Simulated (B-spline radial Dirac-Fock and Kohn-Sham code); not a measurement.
# Core-hole lifetimes of At²⁺

System: the At²⁺ ion, configuration 1s2 2s2 2p6 3s2 3p6 3d10 4s2 4p6 4d10 4f14 5s2 5p6 5d10 6s2 6p3.

Calculated with a radial B-spline solver, using a relativistic independent-particle model: LDA orbitals of the hole state, radiative multipoles to third order, Auger rates from the Coulomb interaction with a continuum orbital, Dirac-Fock energies.

Partial widths are in eV. Coster-Kronig decay leaves a hole in the same principal shell; its rates are the weakest part of the model, often 1.5 to 2.5 times too large and more for N holes. Holes without an open Auger channel, or with an unreliable SCF state, are not listed.

| hole | radiative | Auger | Coster-Kronig | total | fluorescence yield | lifetime (fs) |
| --- | --- | --- | --- | --- | --- | --- |
| K (1s) | 65.9 | 1.83 | 0 | 67.7 | 0.973 | 0.00972 |
| L1 (2s) | 1.64 | 2.12 | 11.2 | 14.9 | 0.110 | 0.0441 |
| L2 (2p1/2) | 2.84 | 3.02 | 0.797 | 6.65 | 0.426 | 0.0990 |
| L3 (2p3/2) | 2.45 | 4.18 | 0 | 6.64 | 0.370 | 0.0992 |
| M1 (3s) | 0.0691 | 1.41 | 17.6 | 19.0 | 0.00363 | 0.0346 |
| M2 (3p1/2) | 0.0770 | 1.52 | 12.1 | 13.7 | 0.00563 | 0.0481 |
| M3 (3p3/2) | 0.0837 | 2.00 | 9.08 | 11.2 | 0.00750 | 0.0590 |
| M4 (3d3/2) | 0.105 | 2.71 | 0.173 | 2.99 | 0.0350 | 0.220 |
| M5 (3d5/2) | 0.0981 | 2.87 | 0 | 2.97 | 0.0330 | 0.221 |
| N1 (4s) | 0.00316 | 0.295 | 13.2 | 13.5 | 0.000235 | 0.0489 |
| N2 (4p1/2) | 0.00449 | 0.310 | 12.8 | 13.1 | 0.000342 | 0.0501 |
| N3 (4p3/2) | 0.00308 | 0.343 | 8.71 | 9.06 | 0.000339 | 0.0726 |
| N4 (4d3/2) | 0.00261 | 0.460 | 6.39 | 6.85 | 0.000381 | 0.0961 |
| N5 (4d5/2) | 0.00214 | 0.523 | 5.81 | 6.34 | 0.000337 | 0.104 |
| N6 (4f5/2) | 4.10e-05 | 0.138 | 0 | 0.139 | 0.000296 | 4.75 |
| N7 (4f7/2) | 3.76e-05 | 0.127 | 0 | 0.127 | 0.000296 | 5.19 |
